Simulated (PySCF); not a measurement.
These are PySCF with TPSSh-D3(BJ)/def2-TZVP // CAM-B3LYP-D3(BJ)/def2-TZVP values and carry that method's errors. Isolated molecules, 0 K electronic values unless said otherwise. One relaxed conformer stands for a flexible species; it need not be the lowest. Excitations are Tamm–Dancoff values on a coarser integration grid. The basis has no diffuse functions, so Rydberg states are missing or too high.

Reference species (SMILES): `[H]/N=C\B=C` (neutral, multiplicity 1).

| Quantity | Value |
|---|---|
| S1 oscillator strength | 0.000 |
| T1 excitation (TDA) | 2.94 eV |

Changed species: `[H]/B=C/N=C`.

Give the shifts of the S1 oscillator strength and T1 excitation (TDA).

the S1 oscillator strength hardly moves; the T1 excitation (TDA) drops by 0.62 eV, to 2.32 eV.
